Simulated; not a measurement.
Reaction (cleavage of the Si–Al bond): `C=[N][Al]([SiH3])[SiH3]` + `CSCS` → `CSCS[SiH3]` + `C=[N][AlH][SiH3]`

Program: an electronic-structure code. Geometries: PBE0-D4/def2-TZVP. ΔE: electronic, gas phase. CCSD(T)/CBS adds triple-zeta CCSD(T) − MP2 to the extrapolated MP2 energy (def2 sets, frozen cores). Functionals use def2-TZVPP. Each species was taken in one conformer, which may not be the lowest.

```json
{"level": "r2SCAN0-D4", "ΔE (eV)": "-0.47"}
{"level": "ωB97M-V", "ΔE (eV)": "-0.54"}
{"level": "CAM-B3LYP", "ΔE (eV)": "-0.43"}
{"level": "CCSD(T)/def2-TZVPP", "ΔE (eV)": "-0.44"}
```

Problem. What does CCSD(T)/CBS give? (Best estimate.)

Solution. The program gave: -0.49 eV. The listed levels differ from it by 0.02, -0.05, 0.06, 0.05 eV.

Largest T1 diagnostic among the species: 0.016.

Leaving LDA and LC-ωPBE aside and taking each functional with its dispersion term where it has one, the values, not all of them listed here, spread over 0.17 eV, from B97M-V to PBE-D4. LDA lies −0.07 eV from PBE without D4. The D4 term adds −0.10 eV with B3LYP and −0.05 eV with PBE0; it sums over pairs of atoms, weighted by their polarisabilities, and B3LYP, whose exchange is more repulsive, gets the larger term. From BLYP to BHLYP (50 % exact exchange), in def2-TZVPP and without D4, ΔE moves by −0.11 eV.

B3LYP here is the variant with VWN-RPA as its local correlation; programs differ in this.

CCSD(T)/CBS has its own doubt, a few kJ/mol and more with outer-core shells, so smaller differences from it don't rank the levels.

Wall-clock times of runs on species here (10 to 13 atoms): PBE-D4/def2-TZVPP single point (4 runs), 2.6 to 4.3 s each; r2SCAN0-D4/def2-TZVPP single point (4 runs), 4.2 to 8.5 s each; wB97M-V/def2-TZVPP single point (4 runs), 11 to 21 s each; PBE0-D4/def2-TZVP vibrational analysis (4 runs), 2.1 to 4.7 min each. They ran on 2 to 4 threads of various Arm Neoverse and Intel Xeon processors (where recorded). Some hosts were shared with other jobs. The program was a development build.
